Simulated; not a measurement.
A set of 12 reactions (group exchange), with CCSD(T)/CBS values in kJ/mol:

```
                                                                           reaction      ΔE
                  `C=C[SiH2][SiH3]` + `[SiH3]CI` → `[SiH3]C([SiH3])I` + `C=C[SiH3]`    -6.8
                                          `C[Te]B(O)O` + `C=N` → `C[Te]C=N` + `OBO`    56.0
                            `CC[SiH2]N` + `S[CH2][SbH2]` → `CC[SiH2][SbH2]` + `NCS`    60.6
                                    `OBOCO` + `C[SiH]1SS1` → `OB[SiH]1SS1` + `COCO`   234.3
                 `O=C=N[Si](F)(F)F` + `F[SiH2]F` → `F[SiH](F)[Si](F)(F)F` + `N=C=O`   131.8
                                                `CBSCC` + `CBCS` → `CBBC` + `CCSCS`   187.3
                  `CSS[SiH3]` + `B[SiH2][SiH2]Cl` → `CB[SiH2][SiH2]Cl` + `[SiH3]SS`   -57.2
                     `FC1([TeH])CO1` + `O[SiH](O)O` → `O[Si](O)(O)[TeH]` + `FC1CO1`  -101.8
                `FC[CH](F)[GeH3]` + `C1O[SiH2]O1` → `[GeH3][CH]1O[SiH2]O1` + `FCCF`     1.0
`C[N](C)[AlH][NH2]` + `O=CO[SiH2][SiH3]` → `[NH2][AlH][O][SiH2][SiH3]` + `CN(C)C=O`  -114.7
                    `C[BH][GeH2][SiH3]` + `C=CCl` → `C=C[SiH3]` + `C[BH][GeH2][Cl]`  -107.7
                          `[Cl][GeH2][GeH3]` + `NC=O` → `N[C](=O)[GeH2][Cl]` + GeH₄    40.9
```

Program: an electronic-structure code. Geometries: PBE0-D4/def2-TZVP. ΔE: electronic, gas phase. CBS: MP2 limit from def2 TZ/QZ plus the TZ coupled-cluster correction, frozen cores. This one scheme is used for every species. DFT in def2-TZVPP. B3LYP here is the variant with VWN-RPA as its local correlation; programs differ in this. Elements past krypton have def2 core potentials. For Ge, I, Sb, Te outer-core shells are correlated without core-valence functions, which leaves a few kJ/mol of doubt a bond. Scalar relativity is left out up to krypton. One conformer a species, not always the lowest. Close contacts that the SMILES don't draw, and that count in the energies: S···B 2.15 Å in `CBCS`; Cl···B 2.28 Å in `B[SiH2][SiH2]Cl`.

(1) Give the mean, mean absolute and largest difference (level minus CCSD(T)/CBS, kJ/mol) for: PBE-D4, r2SCAN-D4, B3LYP-D4, ωB97X-V, r2SCAN, B3LYP, HF/def2-TZVPP, MP2/def2-TZVPP, SCS-MP2/def2-TZVPP, CCSD(T)/def2-TZVPP, HF/def2-QZVPP, MP2/def2-QZVPP, HF/CBS(def2), CCSD/CBS(def2). (An estimate is asked.)

The largest T1 diagnostic in the set is 0.018, for `N=C=O` (customary mark 0.02).

CCSD(T)/CBS is a level of theory with its own doubt, and the functionals carry their triple-zeta basis error, so these figures describe this set and don't rank the functionals.

Answers

(1) Computed: 
| level | mean | mean absolute | largest |
| --- | --- | --- | --- |
| PBE-D4 | -2.4 | 11.1 | -31.1 |
| r2SCAN-D4 | -0.4 | 4.6 | 9.8 |
| B3LYP-D4 | -3.3 | 4.4 | -8.5 |
| ωB97X-V | -2.2 | 3.5 | -8.1 |
| r2SCAN | -0.2 | 4.5 | 10.5 |
| B3LYP | -2.6 | 5.7 | 13.4 |
| HF/def2-TZVPP | -4.5 | 14.3 | -33.9 |
| MP2/def2-TZVPP | 2.4 | 5.4 | 15.4 |
| SCS-MP2/def2-TZVPP | 0.8 | 4.0 | 10.7 |
| CCSD(T)/def2-TZVPP | 0.7 | 1.7 | 4.9 |
| HF/def2-QZVPP | -4.5 | 14.6 | -34.1 |
| MP2/def2-QZVPP | 2.0 | 5.4 | 12.1 |
| HF/CBS(def2) | -4.5 | 14.7 | -34.1 |
| CCSD/CBS(def2) | -0.7 | 3.0 | -7.5 |

Wall-clock times of runs on species here (4 to 14 atoms): PBE-D4/def2-TZVPP single point (47 runs), 0.35 to 5.5 s each on 2 to 4 threads; B3LYP-D4/def2-TZVPP single point (47 runs), 0.4 to 10 s each on 2 to 4 threads; wB97X-V/def2-TZVPP single point (47 runs), 0.75 to 14 s each on 2 to 4 threads; MP2/def2-QZVPP single point (39 runs), 6 to 52 s each on 2 to 4 threads, plus one NVIDIA H100 GPU for one of the runs; CCSD(T)/def2-QZVPP single point (7 runs), 11 to 41 s each on 2 to 4 threads, plus one NVIDIA H100 GPU for 2 of the runs; PBE0-D4/def2-TZVP vibrational analysis (31 runs), 4.1 s to 3.7 min each on 2 to 4 threads. They ran on various AMD EPYC, Arm Neoverse and Intel Xeon processors (where recorded). Some hosts and some GPUs were shared, so the times are rough. The program was a development build.
